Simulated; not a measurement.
Reaction: C2H2ClF (SMILES F/C=C\Cl) → C2H2F (SMILES [H]/[C]=C/F, doublet) + Cl (doublet) (the C-Cl bond breaks)
Each species at its own B3LYP-D3(BJ)/def2-TZVP minimum.

Quantity: bond dissociation energy (enthalpy at 298 K, B3LYP-D3(BJ) rigid-rotor harmonic-oscillator terms), in kcal/mol. UHF or UKS for unpaired electrons; spin-orbit terms are left out. CBS(X,Y): correlation extrapolated as X^-3, Hartree-Fock from the larger set. A bracket is a step between two methods taken in the basis named. Functionals run without relativity, which enters their misses. Double hybrids freeze cores in their MP2 part. 'core' is core correlation in cc-pwCVTZ (1s frozen past Ne), 'X2C' scalar relativity in cc-pVTZ-DK, both at CCSD(T). The UHF reference of C2H2F ([H]/[C]=C/F, doublet) is spin-contaminated (<S^2> up to 0.18 over the pure value in the sets run).

CCSD(T)/CBS(cc-pV(T+d)Z,cc-pV(Q+d)Z) + [CCSDT(Q) - CCSD(T)]/cc-pV(D+d)Z + core + X2C gives 96.3 kcal/mol.

Q: What does PBE/def2-TZVPD give here, and how do the other levels compare?

A: PBE gives 97.6 kcal/mol, 1.3 kcal/mol above it. Differences of the others: PBE0/def2-TZVPD -1.3; B2PLYP/def2-TZVPD -3.5; CCSD(T)/CBS(cc-pV(T+d)Z,cc-pV(Q+d)Z) + core + X2C 0.2 kcal/mol. Nearer than PBE: CCSD(T)/CBS(cc-pV(T+d)Z,cc-pV(Q+d)Z) + core + X2C.
